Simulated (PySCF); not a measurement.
Ac⁺ (actinium, charge +1) across methods

[Rn] 7s2, closed-shell 1S. Calculation: PySCF 2.14, in cc-pVDZ-X2C; scalar relativity by spin-free X2C-1e.

```
method   E (hartree)  mean ε 6s (eV)  mean ε 6p (eV)  mean ε 7s (eV)  Σ⟨r²⟩ (bohr²)   ⟨S²⟩
r2SCAN     -25708.06         -48.503         -27.866          -9.247          88.98  0.000
   UHF  -25701.17855         -57.452         -32.780         -10.667          91.13  0.000
   LDA     -25693.46         -47.696         -27.399          -9.464          87.58  0.000
  PBE0     -25708.00         -50.251         -28.894          -9.813          88.41  0.000
```

Estimate the same row for PBE.

E (hartree) = -25708.47; mean ε 6s (eV) = -47.425; mean ε 6p (eV) = -27.217; mean ε 7s (eV) = -9.262; Σ⟨r²⟩ (bohr²) = 88.08; ⟨S²⟩ = 0.000.

Spin-orbit coupling, which splits the p, d and f shells strongly at this Z, is absent.
